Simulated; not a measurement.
Consider the atomization: `CC[As]([SiH3])C(C)C` → As• + 5 C• + 15 H• + Si•.

Gas-phase electronic energies from the program, PBE0-D4/def2-TZVP geometries. CCSD(T)/CBS is the MP2 limit (def2-TZVPP, def2-QZVPP) plus CCSD(T) − MP2 in def2-TZVPP, frozen cores. This one scheme is used for every species, atoms too. For atomizations the MP2-based limit and the directly extrapolated one differ by several kJ/mol either way, and by 10 to 25 for some Ge, Se and Sn compounds, so smaller differences from it don't rank the levels. Functionals use def2-TZVPP. B3LYP here is the variant with VWN-RPA as its local correlation; programs differ in this. HSE06 is defined as in plane-wave codes. Open shells (•) are unrestricted, without spin–orbit coupling. Spin–orbit coupling would lower the free atoms: a little for C, Si. For As outer-core shells are correlated without core-valence functions, so the limit isn't a true one: a few kJ/mol of doubt a bond, and 10 to 20 or more in all where bonds break to atoms. Scalar relativity is left out up to krypton. Each species was taken in one conformer, which may not be the lowest.

```tsv
level	ΔE (kcal/mol)	difference from CCSD(T)/CBS
LDA (SPW92)	2160.4	244.9
revPBE-D4	1903.6	-11.9
BLYP-D4	1905.6	-9.9
r2SCAN-D4	1917.5	2.0
B97M-V	1919.9	4.4
PBE0-D4	1920.9	5.4
B3LYP-D4	1918.6	3.1
r2SCANh-D4	1911.3	-4.2
r2SCAN0-D4	1902.7	-12.8
HSE06-D4	1921.4	5.9
BHLYP-D4	1881.9	-33.6
CAM-B3LYP-D4	1922.5	7.0
ωB97X-V	1922.7	7.2
ωB97M-V	1917.5	2.0
PBE-QIDH	1907.0	-8.5
PBE	1924.1	8.6
revPBE	1862.6	-52.9
BLYP	1874.9	-40.6
r2SCAN	1913.6	-1.9
PBE0	1908.6	-6.9
B3LYP	1895.8	-19.7
r2SCANh	1907.2	-8.3
r2SCAN0	1898.2	-17.3
HSE06	1909.9	-5.6
BHLYP	1864.1	-51.4
CAM-B3LYP	1909.9	-5.6
LC-ωPBE	1901.0	-14.5
HF/def2-SVP	1447.1	-468.4
MP2/def2-SVP	1825.2	-90.3
CCSD/def2-SVP	1808.4	-107.1
CCSD(T)/def2-SVP	1825.1	-90.4
HF/def2-TZVPP	1432.3	-483.2
SCS-MP2/def2-TZVPP	1883.5	-32.0
CCSD(T)/def2-TZVPP	1874.7	-40.8
HF/def2-QZVPP	1433.4	-482.1
MP2/def2-QZVPP	1905.3	-10.2
SCS-MP2/def2-QZVPP	1910.8	-4.7
HF/CBS(def2)	1433.7	-481.8
MP2/CBS(def2)	1922.3	6.8
CCSD/CBS(def2)	1892.6	-22.9
CCSD(T)/CBS	1915.5	0
```

Largest T1 diagnostic among the species: 0.012.

At CCSD(T), def2-SVP lies −90.4 kcal/mol from the extrapolated value and def2-TZVPP −40.8 kcal/mol: correlation converges slowly with the basis, and small sets miss more of it in the bonded molecule than in its fragments. From BLYP to BHLYP (50 % exact exchange), in def2-TZVPP and without D4, ΔE moves by −10.8 kcal/mol: exact exchange takes away binding that semilocal exchange gives to molecules. Leaving LDA and LC-ωPBE aside and taking each functional with its dispersion term where it has one, the values, not all of them listed here, spread over 56.4 kcal/mol, from BHLYP-D4 to PBE-D4. LDA lies +236.3 kcal/mol from PBE without D4, its usual overbinding.

Wall-clock times of runs on species here (22 atoms): r2SCANh-D4/def2-TZVPP single point, 3.3 s; BHLYP-D4/def2-TZVPP single point, 3.9 s; BLYP-D4/def2-TZVPP single point, 5.5 s; LC-wPBE/def2-TZVPP single point, 6 s; MP2/def2-QZVPP single point, 13 s; CCSD(T)/def2-TZVPP single point, 44 s. They ran on one NVIDIA H100 GPU, with 4 threads of AMD EPYC 7R13. The hosts and some GPUs were shared, and the program was a development build.
